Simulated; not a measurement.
praseodymium atom (Pr), quartet (typed; the unrestricted solution is spin-contaminated) (core potentials on Pr).

Here is a job for the program.
Input:
```yaml
crystal:
  periodic: [false, false, false]
  atoms:
    - {symbol: Pr, position_ang: [0.00000000, 0.00000000, 0.00000000]}
basis:
  gaussian:
    orbitals: def2-SVP
hamiltonian:
  xc: hf
magnetization: {spin_polarized: true, initial_magnetization: 3}
```

Task: What does this run give for the total energy, <S^2>, number of basis functions?

Result: 
The total energy comes out as -515.316430 Ha and the <S^2> is 4.026. The number of basis functions is 78.
